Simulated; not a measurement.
Fr3+, 84 electrons, occupied as [Hg] 6p4 (the NIST ground configuration). Calculated with a radial shooting solver on a logarithmic mesh with Libxc functionals: scalar-relativistic Kohn-Sham, exchange-only LDA, spin-unpolarised, spherical densities, point nucleus.

Normalised radial functions P(r) = r R(r), r in bohr:

| r | 6s | 7s |
|---|---|---|
| 0.001262 | 0.0599 | 0.0281 |
| 0.001481 | 0.0662 | 0.0310 |
| 0.001738 | 0.0728 | 0.0341 |
| 0.002023 | 0.0794 | 0.0372 |
| 0.002374 | 0.0863 | 0.0404 |
| 0.002786 | 0.0931 | 0.0436 |
| 0.003243 | 0.0993 | 0.0465 |
| 0.003806 | 0.1050 | 0.0492 |
| 0.004431 | 0.1093 | 0.0512 |
| 0.005199 | 0.1120 | 0.0525 |
| 0.006102 | 0.1123 | 0.0526 |
| 0.007103 | 0.1094 | 0.0513 |
| 0.008336 | 0.1023 | 0.0479 |
| 0.009782 | 0.0900 | 0.0422 |
| 0.01139 | 0.0728 | 0.0341 |
| 0.01336 | 0.0484 | 0.0227 |
| 0.01568 | 0.0173 | 0.0081 |
| 0.01826 | -0.0176 | -0.0083 |
| 0.02142 | -0.0583 | -0.0273 |
| 0.02514 | -0.0997 | -0.0467 |
| 0.02927 | -0.1351 | -0.0633 |
| 0.03435 | -0.1620 | -0.0759 |
| 0.04031 | -0.1707 | -0.0799 |
| 0.04693 | -0.1556 | -0.0728 |
| 0.05507 | -0.1107 | -0.0518 |
| 0.06462 | -0.0368 | -0.0171 |
| 0.07523 | 0.0523 | 0.0247 |
| 0.08828 | 0.1483 | 0.0696 |
| 0.1028 | 0.2179 | 0.1021 |
| 0.1206 | 0.2405 | 0.1125 |
| 0.1415 | 0.1904 | 0.0888 |
| 0.1648 | 0.0742 | 0.0340 |
| 0.1934 | -0.0938 | -0.0448 |
| 0.2269 | -0.2534 | -0.1193 |
| 0.2642 | -0.3351 | -0.1567 |
| 0.31 | -0.2971 | -0.1371 |
| 0.3638 | -0.1242 | -0.0541 |
| 0.4235 | 0.1192 | 0.0609 |
| 0.497 | 0.3661 | 0.1748 |
| 0.5832 | 0.4980 | 0.2301 |
| 0.679 | 0.4502 | 0.1968 |
| 0.7968 | 0.2132 | 0.0722 |
| 0.935 | -0.1482 | -0.1052 |
| 1.089 | -0.5052 | -0.2637 |
| 1.277 | -0.7907 | -0.3567 |
| 1.499 | -0.9178 | -0.3315 |
| 1.745 | -0.8846 | -0.1923 |
| 2.048 | -0.7286 | 0.0430 |
| 2.384 | -0.5273 | 0.2931 |
| 2.798 | -0.3229 | 0.5120 |
| 3.283 | -0.1674 | 0.6258 |
| 3.822 | -0.0756 | 0.6160 |
| 4.485 | -0.0267 | 0.5047 |
| 5.263 | -0.0074 | 0.3454 |
| 6.128 | -0.0017 | 0.2026 |
| 7.191 | -0.0003 | 0.0949 |
| 8.438 | 0.0000 | 0.0354 |
| 9.824 | 0.0000 | 0.0109 |
| 11.53 | 0.0000 | 0.0024 |

6s: eigenvalue -53.458 eV, 5 radial nodes at r = 0.0170, 0.0690, 0.177, 0.394, 0.879 bohr, <r> = 1.71 bohr, 90 % of the charge inside 2.43 bohr. 7s (empty): eigenvalue -18.291 eV, 6 radial nodes at r = 0.0170, 0.0689, 0.177, 0.392, 0.853, 1.99 bohr, <r> = 3.71 bohr, 90 % of the charge inside 5.21 bohr.

Time and hardware: the run behind this took 0.17 s of wall time on one thread of Arm Neoverse V2. The host was shared with other jobs.
